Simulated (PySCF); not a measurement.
C₂H₃BF₂O, SMILES CC(=O)B(F)F.

The structure is a stationary point at ωB97X-D3(BJ)/def2-SVP. The structure was generated by enumeration, and PubChem lists no compound with its InChIKey, so it may never have been made. Other conformers were not sampled.

Two levels are set side by side: PBE/def2-TZVP (PySCF) and ωB97X/def2-TZVP (PySCF). Same geometry, gas phase. Differences are taken from unrounded values.

```json
[
 {"quantity": "orbital gap (eV)", "ωB97X": "10.05", "PBE": "2.53", "PBE minus ωB97X": "-7.52"},
 {"quantity": "highest occupied level (eV)", "ωB97X": "-10.03", "PBE": "-5.91", "PBE minus ωB97X": "4.12"},
 {"quantity": "lowest empty level (eV)", "ωB97X": "0.02", "PBE": "-3.38", "PBE minus ωB97X": "-3.40"},
 {"quantity": "dipole moment (D)", "ωB97X": "2.52", "PBE": "2.36", "PBE minus ωB97X": "-0.17"},
 {"quantity": "mean polarisability (bohr³)", "ωB97X": "38.6", "PBE": "41.1", "PBE minus ωB97X": "2.5"}
]
```

Without exact exchange PBE keeps part of each electron's self-repulsion, which lifts occupied levels and narrows the gap. PBE's more diffuse valence density responds more strongly to a field. Differences between two approximate levels are no errors against the true value.

Rough cost on one machine, each run with all the roots and properties that it gave: ωB97X against PBE within a factor of 2.
